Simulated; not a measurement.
Values are calculated unless marked as measured or tabulated.
Sm VII, 56 electrons, occupied as [Kr] 4d10 4f3 5s1 5p6 (not the ground configuration). Level of theory: scalar-relativistic Kohn-Sham, PBE, spin-polarised, spherical densities, finite nucleus; open shells are filled with parallel spins first (spin-orbit coupling, left out, can overturn this in heavy ions); Fermi nuclear charge, rms radius 5.0819 fm (a radial shooting solver on a logarithmic mesh with Libxc functionals).

Normalised radial functions P(r) = r R(r), r in bohr:

r         4d down  5p down  4f down
0.002422   0.0001   0.0046   0.0000
0.003179   0.0002   0.0073   0.0000
0.004207   0.0004   0.0117   0.0000
0.005521   0.0008   0.0185   0.0000
0.007247   0.0018   0.0290   0.0000
0.009513   0.0037   0.0448   0.0000
0.01259    0.0078   0.0686   0.0001
0.01652    0.0159   0.1008   0.0002
0.02169    0.0318   0.1422   0.0005
0.02846    0.0617   0.1895   0.0013
0.03766    0.1172   0.2332   0.0033
0.04943    0.2078   0.2501   0.0083
0.06489    0.3445   0.2123   0.0199
0.08517    0.5221   0.0944   0.0454
0.1127     0.7054  -0.1033   0.0990
0.1479     0.7899  -0.2964   0.1956
0.1942     0.6528  -0.3551   0.3533
0.2548     0.2077  -0.1661   0.5745
0.3372    -0.4930   0.2293   0.8361
0.4426    -1.1247   0.5215   1.0516
0.5809    -1.3796   0.4060   1.1398
0.7625    -1.1634  -0.1325   1.0522
1.009     -0.6871  -0.7491   0.8155
1.324     -0.2883  -0.9945   0.5325
1.738     -0.0795  -0.7901   0.2780
2.282     -0.0129  -0.3981   0.1074
3.019     -0.0010  -0.1166   0.0267
3.963     0.0000  -0.0186   0.0039

4d down: eigenvalue -220.58 eV, 1 radial node at r = 0.279 bohr, <r> = 0.656 bohr, 90 % of the charge inside 0.981 bohr. 5p down: eigenvalue -95.336 eV, 3 radial nodes at r = 0.0983, 0.289, 0.721 bohr, <r> = 1.44 bohr, 90 % of the charge inside 2.05 bohr. 4f down (empty): eigenvalue -89.867 eV, 0 radial nodes, <r> = 0.789 bohr, 90 % of the charge inside 1.29 bohr.

The run behind this needed 0.25 s on one thread (processor not recorded).
